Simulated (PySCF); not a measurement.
B(H)2(F)(HNMe2) (C2H9BFN), SMILES BF.CNC (of its parts, which are bonded in the computed structure), neutral, multiplicity 1.

Geometry: PBE-D3(BJ)/def2-SVP. The structure was generated by enumeration; whether it is a known compound was not checked.

Vertical ionisation energy (IE) and electron affinity (EA) in eV. Rows of orbital energies are one-electron estimates. Where ΔSCF, EOM or ADC give a negative EA the extra electron is unbound and the value depends on the basis.

| level | IE | EA |
|---|---|---|
| −ε(HOMO), −ε(LUMO), PBE0/def2-TZVP (PySCF) | 7.41 | -0.48 |
| −ε(HOMO), −ε(LUMO), PBE/def2-TZVP (PySCF) | 5.93 | 0.38 |
